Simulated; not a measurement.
Results of a calculation; reference values are marked as such.
Neutral copernicium, 112 electrons, occupied as [Hg] 5f14 6p5.75 6d10 7s2 7p0.25 (fractional occupations, a model configuration). Code: a radial shooting solver on a logarithmic mesh with Libxc functionals. Model: scalar-relativistic Kohn-Sham, MS2 meta-GGA, spin-polarised, spherical densities, finite nucleus; open shells are filled with parallel spins first (spin-orbit coupling, left out, can overturn this in heavy ions); meta-GGA in the generalised Kohn-Sham scheme; Fermi nuclear charge, rms radius 6.07 fm (estimated from 0.836 A^(1/3) + 0.57 fm).

Local quantities along the radius. ELF = 1/(1 + alpha^2) is the electron localisation function; alpha = (tau - tau_W)/tau_unif compares the Pauli kinetic energy density with that of the uniform gas (summed over spins). tau is taken from the large components.

```
   r/bohr * ELF (the largest magnitude, 1, reaches the edge; | marks zero)
 0.001028 |                                                      *
 0.001438 |                                                      *
 0.002013 |                                                      *
 0.002817 |                                                      *
 0.003941 |                                                     *
 0.005471 |                                                   *
 0.007656 |                                          *
  0.01071 |                       *
  0.01499 |                  *
  0.02081 |                               *
  0.02912 |                                         *
  0.04075 |                                *
  0.05703 |                  *
   0.0798 |                                 *
   0.1108 |                                 *
    0.155 |                  *
   0.2169 |                                     *
   0.3035 |                         *
   0.4214 |                      *
   0.5897 |                                  *
   0.8251 |                       *
    1.155 |                            *
    1.616 |                            *
    2.243 |                         *
    3.139 |                *
    4.392 |   *
    6.146 |*
    8.532 |*
    11.94 *
```

On this mesh the ELF has minima near r = 0.013, 0.057, 0.16, 0.36, 0.83 bohr, which separate the shells, and maxima near 0.029 (0.76), 0.094 (0.70), 0.22 (0.68), 0.59 (0.64), 1.4 (0.55).

The run behind this took 0.32 s of wall time on one thread of Arm Neoverse V2. The host was shared, so the time is rough.
